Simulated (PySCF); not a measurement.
Isomers of C4H12OSSi2, mass 164.015 u with the commonest isotopes. Computed with PBE0/pcSseg-1 in PySCF (dipole) on a GFN2-xTB geometry, gas phase. One conformer each, none proved a minimum here; rigid rotors.

Problem. Order these by radius of gyration √(Σ m r²/M), smallest first.
A. `[CH3:1][CH2:2][Si@@H:3]([S:4][SiH3:5])[C:6]([CH3:7])=[O:8]` with C1–C2–Si3–S4 159°, C2–Si3–S4–Si5 144°, C2–Si3–C6–C7 43°
B. `[CH2:1]=[CH:2][Si@H:3]([O:4][CH3:5])[SiH2:6][S:7][CH3:8]` with C1–C2–Si3–O4 151°, C2–Si3–O4–C5 61°, C2–Si3–Si6–S7 -58°, Si3–Si6–S7–C8 -175°
C. `[SiH3:1][O:2][SiH2:3][S:4][CH2:5][CH:6]1[CH2:7][CH2:8]1` with Si1–O2–Si3–S4 40°, O2–Si3–S4–C5 35°, Si3–S4–C5–C6 66°, S4–C5–C6–C7 75°
D. `[CH3:1][S:2][Si@@H:3]1[C@@H:4]([CH3:5])[C@@H:6]1[O:7][SiH3:8]` with C1–S2–Si3–C4 98°, C4–C6–O7–Si8 73°
E. `[CH3:1][S:2][C@@H:3]([SiH3:4])[SiH2:5][C:6]([CH3:7])=[O:8]` with C1–S2–C3–Si4 -57°, S2–C3–Si5–C6 -96°, C3–Si5–C6–C7 -141°

Solution. E (2.259 Å), A (2.318 Å), D (2.353 Å), C (2.383 Å), B (2.510 Å).

Problem. Order these by dipole moment, largest first.
A. `[SiH3:1][O:2][SiH2:3][S:4][CH2:5][CH:6]1[CH2:7][CH2:8]1` with Si1–O2–Si3–S4 40°, O2–Si3–S4–C5 35°, Si3–S4–C5–C6 66°, S4–C5–C6–C7 75°
B. `[CH3:1][C:2]([CH3:3])([CH:4]=[O:5])[SiH2:6][SiH2:7][SH:8]` with C1–C2–C4–O5 174°, C1–C2–Si6–Si7 -165°, C2–Si6–Si7–S8 -164°, Si6–Si7–S8–H 61°
C. `[CH2:1]=[CH:2][Si@H:3]([O:4][CH3:5])[SiH2:6][S:7][CH3:8]` with C1–C2–Si3–O4 151°, C2–Si3–O4–C5 61°, C2–Si3–Si6–S7 -58°, Si3–Si6–S7–C8 -175°
D. `[CH3:1][C@@H:2]([S:3][SiH3:4])[C:5](=[O:6])[CH2:7][SiH3:8]` with C1–C2–S3–Si4 77°, C1–C2–C5–O6 -67°, C2–C5–C7–Si8 -91°
E. `[CH3:1][S:2][Si@@H:3]1[C@@H:4]([CH3:5])[C@@H:6]1[O:7][SiH3:8]` with C1–S2–Si3–C4 98°, C4–C6–O7–Si8 73°
F. `[CH3:1][S:2][C@@H:3]([SiH3:4])[SiH2:5][C:6]([CH3:7])=[O:8]` with C1–S2–C3–Si4 -57°, S2–C3–Si5–C6 -96°, C3–Si5–C6–C7 -141°
G. `[CH3:1][CH2:2][Si@@H:3]([S:4][SiH3:5])[C:6]([CH3:7])=[O:8]` with C1–C2–Si3–S4 159°, C2–Si3–S4–Si5 144°, C2–Si3–C6–C7 43°

Solution. B (4.95 D), G (4.04 D), D (3.81 D), F (2.40 D), A (1.86 D), E (1.69 D), C (1.55 D).

Problem. Order these by out-of-plane moment Σ m c² = (Ia + Ib − Ic)/2, largest first.
A. `[CH3:1][S:2][Si@@H:3]1[C@@H:4]([CH3:5])[C@@H:6]1[O:7][SiH3:8]` with C1–S2–Si3–C4 98°, C4–C6–O7–Si8 73°
B. `[SiH3:1][O:2][SiH2:3][S:4][CH2:5][CH:6]1[CH2:7][CH2:8]1` with Si1–O2–Si3–S4 40°, O2–Si3–S4–C5 35°, Si3–S4–C5–C6 66°, S4–C5–C6–C7 75°
C. `[CH2:1]=[CH:2][Si@H:3]([O:4][CH3:5])[SiH2:6][S:7][CH3:8]` with C1–C2–Si3–O4 151°, C2–Si3–O4–C5 61°, C2–Si3–Si6–S7 -58°, Si3–Si6–S7–C8 -175°
D. `[CH3:1][C@@H:2]([S:3][SiH3:4])[C:5](=[O:6])[CH2:7][SiH3:8]` with C1–C2–S3–Si4 77°, C1–C2–C5–O6 -67°, C2–C5–C7–Si8 -91°
E. `[CH3:1][S:2][C@@H:3]([SiH3:4])[SiH2:5][C:6]([CH3:7])=[O:8]` with C1–S2–C3–Si4 -57°, S2–C3–Si5–C6 -96°, C3–Si5–C6–C7 -141°
F. `[CH3:1][C:2]([CH3:3])([CH:4]=[O:5])[SiH2:6][SiH2:7][SH:8]` with C1–C2–C4–O5 174°, C1–C2–Si6–Si7 -165°, C2–Si6–Si7–S8 -164°, Si6–Si7–S8–H 61°
G. `[CH3:1][CH2:2][Si@@H:3]([S:4][SiH3:5])[C:6]([CH3:7])=[O:8]` with C1–C2–Si3–S4 159°, C2–Si3–S4–Si5 144°, C2–Si3–C6–C7 43°

Solution. E (138.01 u·Å²), D (73.36 u·Å²), B (72.27 u·Å²), F (66.25 u·Å²), A (39.72 u·Å²), C (24.49 u·Å²), G (22.32 u·Å²).

```csv
SMILES,point group,Ia (u·Å²),Ib (u·Å²),Ic (u·Å²),κ,μa (D),μb (D),μc (D)
[SiH3]O[SiH2]SCC1CC1,C1,317.24,686.23,858.94,-0.71,0.18,1.82,0.29
CS[Si@@H]1[C@@H](C)[C@@H]1O[SiH3],C1,365.55,581.97,868.08,-0.28,1.48,0.20,0.78
CS[C@@H]([SiH3])[SiH2]C(C)=O,C1,324.33,650.54,698.85,-0.87,2.00,0.74,1.12
CC[Si@@H](S[SiH3])C(C)=O,C1,292.64,611.30,859.31,-0.58,3.69,1.64,0.06
C[C@@H](S[SiH3])C(=O)C[SiH3],C1,220.02,768.14,841.43,-0.93,3.68,0.98,0.07
CC(C)(C=O)[SiH2][SiH2]S,C1,218.47,787.16,873.12,-0.93,4.65,1.54,0.69
C=C[Si@H](OC)[SiH2]SC,C1,258.82,799.38,1009.21,-0.82,1.40,0.40,0.52
```

Time and hardware: 7 timed runs behind this (PBE0/pcSseg-1 NMR shielding; inputs of 20 atoms) needed 22 s to 3.1 min of wall time each (median 52 s), on one thread of various AMD EPYC, Arm Neoverse and Intel Xeon processors (where recorded). Some hosts were shared with other jobs.
